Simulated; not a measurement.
Am XXIX, 67 electrons, occupied as [Kr] 4d10 4f14 5s2 5p5. All-electron calculation, Dirac Kohn-Sham, LB94 model potential, spin-unpolarised, spherical densities, finite nucleus; open shells fill j = l - 1/2 first; Fermi nuclear charge, rms radius 5.9048 fm. Program: a radial shooting solver on a logarithmic mesh with Libxc functionals.

Normalised radial functions P(r) = r R(r) (large component), r in bohr:

```
   r/bohr * 4d3/2, o 4f5/2, + 5p3/2 (the largest magnitude, 1.94, reaches the edge; | marks zero, & curves that meet)
 0.001329                             &
 0.001717                             &
 0.002236                             &
 0.002911                             &
 0.003791                             &+
 0.004897                             &+
 0.006377                             &+
 0.008303                             & +
  0.01081                             o* +
  0.01408                             o*  +
  0.01819                             o *  +
  0.02368                             o  *  +
  0.03083                             o    * +
  0.04015                             |o    +  *
  0.05186                             | o+        *
  0.06753                           + |  o            *
  0.08794                      +      |     o         *
   0.1145                    +        |          o*
   0.1479                         +   | *              o
   0.1926                 *           |    +                o
   0.2508     *                       |            +            o
   0.3266  *                          |        +              o
   0.4218        *               +    |                  o
   0.5493           +      *          |          o
   0.7153         +               *   |    o
   0.9314                 +          *|o
    1.203                         +   &
    1.567                            +&
     2.04                             &
```

4d3/2: eigenvalue -1603.3 eV, 1 radial node at r = 0.154 bohr, <r> = 0.330 bohr, 90 % of the charge inside 0.487 bohr. 4f5/2: eigenvalue -1198.5 eV, 0 radial nodes, <r> = 0.323 bohr, 90 % of the charge inside 0.495 bohr. 5p3/2: eigenvalue -896.05 eV, 3 radial nodes at r = 0.0598, 0.168, 0.391 bohr, <r> = 0.659 bohr, 90 % of the charge inside 0.922 bohr.

Cost: the calculation behind this took 0.1 s of wall time on one thread (processor not recorded).
